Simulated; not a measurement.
C2HCl2In⁺, that is InCl2(CCH) with one electron fewer. The state is a doublet with charge 1. Geometry r2SCAN-D4/def2-SVP; atoms count from 1.

```xyz
6

In    1.0995   -0.5194   -0.2748
Cl    3.0983    0.4012    0.5208
Cl    1.2375   -2.4432   -1.5977
C    -0.7604    0.3585    0.1893
C    -1.8586    0.8758    0.4622
H    -2.8164    1.3272    0.7002
```

In the def2 sets In takes a core potential; there is no spin–orbit coupling.

(1) Estimate the Mulliken populations from the PBE0/def2-TZVP orbitals of the program.

(2) Where does the spin sit?

(3) And the Mayer bond orders between heavy atoms (over 0.3)?

Results:

(1) 
```
atom  charge (e)  spin (α − β)
 In1        0.98         -0.04
 Cl2       -0.14          0.18
 Cl3       -0.14          0.18
  C4       -0.11          0.32
  C5        0.14          0.37
  H6        0.28         -0.01
```
Mulliken values depend strongly on the basis.

(2) Summed by element: In -0.04, Cl 0.36, C 0.69, H -0.01, of 1 unpaired in all. Largest on single atoms: C5 0.37, C4 0.32, Cl2 0.18.

(3) In1–Cl2 1.03 (2.34 Å); In1–Cl3 1.04 (2.34 Å); In1–C4 0.89 (2.11 Å); C4–C5 2.19 (1.24 Å).
